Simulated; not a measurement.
Reaction (formal exchange of groups at a C–B bond): `CCB(F)F` + `[AlH2][I]` → `C[CH2][AlH][I]` + `FBF`

Program: an electronic-structure code. Geometries: PBE0-D4/def2-TZVP. ΔE: electronic, gas phase. CCSD(T)/CBS is the MP2 limit (def2-TZVPP, def2-QZVPP) plus CCSD(T) − MP2 in def2-TZVPP, frozen cores. This one scheme is used for every species. Functionals use def2-TZVPP. B3LYP here is the variant with VWN-RPA as its local correlation; programs differ in this. Elements past krypton have def2 core potentials. For I outer-core shells are correlated without core-valence functions, which leaves a few kJ/mol of doubt a bond. One conformer a species, not always the lowest.

```csv
level,ΔE (kJ/mol),difference from CCSD(T)/CBS
r2SCAN-D4,13.8,4.2
PBE0-D4,12.9,3.3
B3LYP-D4,10.7,1.1
B2PLYP,11.7,2.1
r2SCAN,14.5,4.9
PBE0,15.3,5.7
B3LYP,14.6,5.0
SCS-MP2/def2-TZVPP,8.6,-1.0
HF/CBS(def2),21.9,12.3
MP2/CBS(def2),4.4,-5.2
CCSD(T)/CBS,9.6,0
```

Largest T1 diagnostic among the species: 0.013.

In def2-TZVPP, CCSD(T) changes the Hartree–Fock value by −11.3 kJ/mol (the triples alone add −2.3 kJ/mol) and MP2 changes it by −16.5 kJ/mol. The D4 term adds −4.0 kJ/mol with B3LYP and −2.4 kJ/mol with PBE0; it sums over pairs of atoms, weighted by their polarisabilities, and B3LYP, whose exchange is more repulsive, gets the larger term.

CCSD(T)/CBS has its own doubt, a few kJ/mol and more with outer-core shells, so smaller differences from it don't rank the levels.

Wall-clock times of runs on species here (4 to 10 atoms): PBE0-D4/def2-TZVPP single point (4 runs), 0.6 to 3.2 s each; CCSD(T)/def2-TZVPP single point (4 runs), 1.6 s to 3 min each. They ran on 2 to 4 threads of Arm Neoverse V1 or Arm Neoverse V2 (where recorded). Some hosts were shared, and the program was a development build.
